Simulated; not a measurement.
`C=CB(Cl)Cl` + `OCc1ccccc1` → `C=COCc1ccccc1` + `ClBCl`  (substitution at a C–B bond)

Gas-phase electronic energies from the program, PBE0-D4/def2-TZVP geometries. CCSD(T)/CBS adds triple-zeta CCSD(T) − MP2 to the extrapolated MP2 energy (def2 sets, frozen cores). This one scheme is used for every species. DFT in def2-TZVPP. B3LYP here is the variant with VWN-RPA as its local correlation; programs differ in this. Each species was taken in one conformer, which may not be the lowest.

| level | ΔE (kcal/mol) |
| --- | --- |
| PBE-D4 | 17.6 |
| r2SCAN-D4 | 18.1 |
| PBE0-D4 | 18.7 |
| B3LYP | 16.9 |
| CCSD/def2-TZVPP | 18.9 |
| MP2/def2-QZVPP | 20.4 |
| MP2/CBS(def2) | 20.8 |
| CCSD/CBS(def2) | 19.6 |

Problem. What does CCSD(T)/CBS give? (Estimate.)

Solution. The program gave: +19.6 kcal/mol. The listed levels differ from it by -2.0, -1.5, -0.9, -2.7, -0.7, 0.8, 1.2, 0.0 kcal/mol.

Largest T1 diagnostic among the species: 0.012.

The D4 term adds +0.8 kcal/mol with B3LYP and +0.3 kcal/mol with PBE0; it sums over pairs of atoms, weighted by their polarisabilities, and B3LYP, whose exchange is more repulsive, gets the larger term. In def2-TZVPP, CCSD(T) changes the Hartree–Fock value by +1.2 kcal/mol (the triples alone add −0.0 kcal/mol) and MP2 changes it by +2.4 kcal/mol. From PBE to PBE0 (25 % exact exchange), in def2-TZVPP and without D4, ΔE moves by +1.2 kcal/mol.

CCSD(T)/CBS has its own doubt, a few kJ/mol and more with outer-core shells, so smaller differences from it don't rank the levels.

Wall times of runs on species here (4 to 20 atoms): PBE0-D4/def2-TZVPP single point (4 runs), 1.1 to 7.5 s each on 2 to 6 threads, plus one NVIDIA H100 GPU for 2 of the runs; PBE0-D4/def2-TZVP vibrational analysis (3 runs), 13 s to 9 min each on 2 to 4 threads, plus one NVIDIA H100 GPU for one of the runs. They ran on AMD EPYC 7R13 or Arm Neoverse V1 (where recorded). Some hosts and some GPUs were shared with other jobs. The program was a development build.
